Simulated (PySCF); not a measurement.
F4V, doublet, at a GFN2-xTB geometry (such geometries of metal compounds can be far from the true shape) (the multiplicity is a formal guess).

PySCF was given this input:
```python
from pyscf import gto, scf, dft

mol = gto.Mole()
mol.atom = '''
    V    -0.00000000    0.00000000    0.00000000
    F     0.75441976    0.94774271   -1.10596620
    F     0.39850250   -1.08701205    1.16194974
    F    -0.66330498   -1.06340261   -1.05817203
    F    -0.48961727    1.20267195    1.00218849
'''
mol.basis = '3-21g'
mol.spin = 1
mol.verbose = 4
mol.build()

mf = dft.UKS(mol)
mf.xc = 'wb97x'
mf.kernel()
mf.analyze()
```

Q: Predict the dipole moment from WB97X/3-21G in PySCF.

A: 0.00 D

Q: What is the nuclear repulsion energy at this geometry, whatever the functional and basis?

A: 364.7354 Eh

Q: What <S^2> does WB97X/3-21G give?

A: 0.753

The dipole moment and <S^2> belong to the state on which the SCF converged, which isn't shown to be the lowest.
